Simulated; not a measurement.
The numbers below are computed, except where a source is named.
Question: Coulomb parameter of the 4f shell of the terbium ion Tb+ in the model configuration [Xe] 4f7.5 6s1 6p1.5, as a second difference U = [E(n + 0.25) + E(n - 0.25) - 2 E(n)] / (0.25)^2 with all orbitals relaxed. "Bare": the charge of the atom changes with n. "Screened": the 6p shell takes up the change at fixed total charge, which measures U(4f,4f) + U(6p,6p) - 2 U(4f,6p). Code: a radial shooting solver on a logarithmic mesh with Libxc functionals. Model: scalar-relativistic Kohn-Sham, r2SCAN, spin-unpolarised, spherical densities, finite nucleus; meta-GGA in the generalised Kohn-Sham scheme; Fermi nuclear charge, rms radius 5.06 fm. Estimate both.

Answer: U(bare) = 17.325 eV, U(screened by 6p) = 9.664 eV, against the Slater integral F0(4f,4f) = 31.324 eV with frozen orbitals.

Timing: 5 timed runs behind this took 0.16 to 0.2 s of wall time each (median 0.18 s), on one thread (processor not recorded).
